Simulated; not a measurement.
Reactions of C$_{2}$H$_{5}$FZn (`FC[CH2][ZnH]`).

Isolated molecules relaxed with PBE0-D4/def2-TZVP; ΔE leaves out vibrations. CCSD(T)/CBS adds triple-zeta CCSD(T) − MP2 to the extrapolated MP2 energy (def2 sets, frozen cores). This one scheme is used for every species, atoms too. For atomizations the MP2-based limit and the directly extrapolated one differ by several kJ/mol either way, and by 10 to 25 for some Ge, Se and Sn compounds, so smaller differences from it don't rank the levels. DFT in def2-TZVPP. B3LYP here is the variant with VWN-RPA as its local correlation; programs differ in this. Open shells (•) are unrestricted, without spin–orbit coupling. Spin–orbit coupling would lower the free atoms: a little for C, F. Elements past krypton have def2 core potentials. For I, Te outer-core shells are correlated without core-valence functions, so the limit isn't a true one: a few kJ/mol of doubt a bond, and 10 to 20 or more in all where bonds break to atoms. Scalar relativity is left out up to krypton. Each species was taken in one conformer, which may not be the lowest. Close contacts that the SMILES don't draw, and that count in the energies: Te···Zn 3.02 Å in `[ZnH][S][SiH2][TeH]`.

```json
{"reaction": "`FC[CH2][ZnH]` + HI → `FCCI` + `[ZnH2]`", "B2PLYP (kcal/mol)": "7.4", "B3LYP-D4 (kcal/mol)": "6.7", "CCSD(T)/CBS(def2) (kcal/mol)": "6.8"}
{"reaction": "`FC[CH2][ZnH]` → 2 C• + F• + 5 H• + Zn (atom)", "B2PLYP (kcal/mol)": "700.4", "B3LYP-D4 (kcal/mol)": "705.2", "CCSD(T)/CBS(def2) (kcal/mol)": "708.0"}
{"reaction": "`FC[CH2][ZnH]` + `O[SiH2][SiH3]` → `FCO[SiH2][SiH3]` + `[CH3][ZnH]`", "B2PLYP (kcal/mol)": "3.8", "B3LYP-D4 (kcal/mol)": "2.9", "CCSD(T)/CBS(def2) (kcal/mol)": "4.8"}
{"reaction": "`FC[CH2][ZnH]` + H₂ → `[CH3][ZnH]` + `CF`", "B2PLYP (kcal/mol)": "-12.9", "B3LYP-D4 (kcal/mol)": "-12.1", "CCSD(T)/CBS(def2) (kcal/mol)": "-11.5"}
{"reaction": "`FC[CH2][ZnH]` + H₂ → `C[CH2][ZnH]` + H–F", "B2PLYP (kcal/mol)": "-18.8", "B3LYP-D4 (kcal/mol)": "-17.7", "CCSD(T)/CBS(def2) (kcal/mol)": "-20.3"}
{"reaction": "`FC[CH2][ZnH]` + `S[SiH2][TeH]` → `[ZnH][S][SiH2][TeH]` + `CCF`", "B2PLYP (kcal/mol)": "-33.5", "B3LYP-D4 (kcal/mol)": "-34.0", "CCSD(T)/CBS(def2) (kcal/mol)": "-36.6"}
{"reaction": "`FC[CH2][ZnH]` + `OCF` → `FCCOCF` + `[ZnH2]`", "B2PLYP (kcal/mol)": "14.7", "B3LYP-D4 (kcal/mol)": "13.4", "CCSD(T)/CBS(def2) (kcal/mol)": "15.8"}
{"reaction": "`FC[CH2][ZnH]` + `C[SiH2]O` → `C[SiH2][O][ZnH]` + `CCF`", "B2PLYP (kcal/mol)": "-23.6", "B3LYP-D4 (kcal/mol)": "-22.9", "CCSD(T)/CBS(def2) (kcal/mol)": "-23.1"}
{"reaction": "`FC[CH2][ZnH]` + `NBO` → `NBOCF` + `[CH3][ZnH]`", "B2PLYP (kcal/mol)": "3.5", "B3LYP-D4 (kcal/mol)": "3.3", "CCSD(T)/CBS(def2) (kcal/mol)": "4.9"}
{"reaction": "`FC[CH2][ZnH]` + `O[SiH2]F` → `F[SiH2][O][ZnH]` + `CCF`", "B2PLYP (kcal/mol)": "-25.1", "B3LYP-D4 (kcal/mol)": "-24.4", "CCSD(T)/CBS(def2) (kcal/mol)": "-24.6"}
```

Largest T1 diagnostic: 0.017, for Zn (atom).

Wall times of runs on species here (2 to 12 atoms): PBE0-D4/def2-TZVPP single point (22 runs), 0.05 to 4.6 s each on 2 to 4 threads; B3LYP-D4/def2-TZVPP single point (22 runs), 0.1 to 7.5 s each on 2 to 4 threads; CCSD(T)/def2-TZVPP single point (15 runs), 0.1 s to 3.6 min each on 2 to 4 threads, plus one NVIDIA H100 GPU for one of the runs; PBE0-D4/def2-TZVP relaxation (22 runs), 0.15 to 58 s each on 2 to 4 threads, plus one NVIDIA H100 GPU for one of the runs; PBE0-D4/def2-TZVP vibrational analysis (20 runs), 0.15 s to 2.4 min each on 2 to 4 threads, plus one NVIDIA H100 GPU for one of the runs. They ran on various AMD EPYC, Arm Neoverse and Intel Xeon processors (where recorded). Some hosts and some GPUs were shared, and the program was a development build.
